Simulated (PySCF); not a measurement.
A species of formula C7H12FNSi has this rotational fingerprint, computed with PBE0/pcSseg-1 in PySCF (dipole) on a GFN2-xTB geometry, gas phase:

| Property | Result |
| --- | --- |
| Rotational constants | A = 1565, B = 744.0, C = 586.8 MHz |
| Dipole components | \|μa\| = 1.31 D, \|μb\| = 3.61 D, \|μc\| = 1.74 D |
| Inertial defect | -140.83 u·Å² |
| κ | -0.68 |

Task: Which candidate fits, each taken in the one conformer that was computed?
A. `[CH3:1][CH2:2][C@@H:3]1[CH2:4][C@@H:5]([C:6]#[N:7])[C@H:8]1[SiH2:9][F:10]` with C1–C2–C3–C4 -71°, C5–C8–Si9–F10 -175°, C2–C3–C4–C5 -129°, C3–C4–C5–C6 -107°, C4–C5–C8–Si9 -131°, C2–C3–C8–C5 129°
B. `[CH3:1][C@@:2]1([F:3])[CH2:4][CH2:5][SiH2:6][C@H:7]([C:8]#[N:9])[CH2:10]1` with C1–C2–C4–C5 64°, C2–C4–C5–Si6 56°, C4–C5–Si6–C7 -44°, C5–Si6–C7–C8 166°
C. `[CH3:1][CH2:2][C@@H:3]1[CH2:4][C@H:5]([C:6]#[N:7])[C@@H:8]([F:9])[SiH2:10]1` with C1–C2–C3–C4 -64°, C2–C3–C4–C5 -164°, C3–C4–C5–C6 173°, C4–C5–C8–F9 -156°, C5–C8–Si10–C3 11°
D. `[CH3:1][C@@H:2]([F:3])[C@@H:4]1[CH2:5][CH2:6][Si@H:7]1[CH2:8][C:9]#[N:10]` with C1–C2–C4–C5 -62°, C6–Si7–C8–C9 159°, C2–C4–C5–C6 -136°, C4–C5–C6–Si7 15°, C5–C6–Si7–C8 -125°, C2–C4–Si7–C6 131°
E. `[CH3:1][CH2:2]/[C:3](=[CH:4]\[SiH2:5][CH2:6][F:7])[CH2:8][C:9]#[N:10]` with C1–C2–C3–C4 97°, C3–C4–Si5–C6 -174°, C4–Si5–C6–F7 -178°, C2–C3–C8–C9 -69°

Result: D. It is C[C@@H](F)[C@@H]1CC[Si@H]1CC#N, an asymmetric top, point group C1. The candidates at the same level (rigid rotor, commonest isotopes):

| SMILES | A (MHz) | B (MHz) | C (MHz) | μa (D) | μb (D) | μc (D) | Δ (u·Å²) | point group | rotor |
| --- | --- | --- | --- | --- | --- | --- | --- | --- | --- |
| CC/C(=C\[SiH2]CF)CC#N | 1963 | 455.4 | 399.5 | 0.07 | 1.64 | 3.10 | -102.04 | C1 | near-prolate asymmetric top |
| C[C@@]1(F)CC[SiH2][C@H](C#N)C1 | 1627 | 879.3 | 668.8 | 3.09 | 3.09 | 1.72 | -129.84 | C1 | asymmetric top |
| C[C@@H](F)[C@@H]1CC[Si@H]1CC#N | 1565 | 744.0 | 586.8 | 1.31 | 3.61 | 1.74 | -140.83 | C1 | asymmetric top |
| CC[C@@H]1C[C@H](C#N)[C@@H](F)[SiH2]1 | 1557 | 786.7 | 553.0 | 4.83 | 1.70 | 0.36 | -53.04 | C1 | asymmetric top |
| CC[C@@H]1C[C@@H](C#N)[C@H]1[SiH2]F | 1210 | 917.5 | 570.0 | 3.29 | 0.29 | 1.85 | -81.95 | C1 | asymmetric top |

`CC[C@@H]1C[C@H](C#N)[C@@H](F)[SiH2]1` has C 6 % too low; `CC[C@@H]1C[C@@H](C#N)[C@H]1[SiH2]F` has B 23 % too high; `CC/C(=C\[SiH2]CF)CC#N` has B 39 % too low; `C[C@@]1(F)CC[SiH2][C@H](C#N)C1` has B 18 % too high. No structure here is proved a minimum.

Timing: 5 timed runs behind this (PBE0/pcSseg-1 NMR shielding; inputs of 22 atoms) took 56 s to 2.1 min of wall time each (median 60 s), on one thread of Arm Neoverse N1 or Arm Neoverse V2 (where recorded). Some hosts were shared with other jobs, which can slow a run.
